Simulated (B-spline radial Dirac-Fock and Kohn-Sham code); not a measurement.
# Subshell photoionisation cross sections of Cm³⁺ against photon energy

System: curium as Cm³⁺ in the configuration [Rn] 5f7.

Calculated with a B-spline atomic structure program, using the independent-particle Dirac-Slater model, thresholds from Dirac-Fock. Values are in kb; a dash marks an energy below the computed threshold.

```csv
hν (eV),3d5/2,4p3/2,4f5/2,5d3/2,6p3/2
64.2,–,–,–,–,981
71.4,–,–,–,–,679
76,–,–,–,–,578
188,–,–,–,690,98.1
217,–,–,–,334,80.1
271,–,–,–,132,59.7
442,–,–,–,89.6,33.2
459,–,–,–,90.1,31.7
487,–,–,–,90.7,29.4
861,–,–,1230,72.0,13.7
868,–,–,1210,71.5,13.5
1300,–,135,519,45.7,7.43
1920,–,84.4,184,25.4,4.00
4560,178,20.8,11.5,4.54,0.866
7060,50.6,8.89,2.35,1.56,0.365
7870,36.4,7.11,1.56,1.17,0.291
8720,26.5,5.73,1.05,0.888,0.234
13500,6.47,2.16,0.183,0.255,0.0882
18500,2.23,1.02,0.0491,0.0969,0.0416
53900,0.0454,0.0595,0.000448,0.00264,0.00244
122000,0.00202,0.00537,1.17e-05,0.000140,0.000222
```

At 122000 eV the multipoles beyond E1 give 60.4 % of 3d5/2, 36.8 % of 4p3/2, 76.0 % of 4f5/2, 56.8 % of 5d3/2, 36.7 % of 6p3/2.

Run: 6.1 s of CPU time on 1 thread of Intel(R) Xeon(R) Platinum 8559C (shared host), peak memory 0.50 GiB.
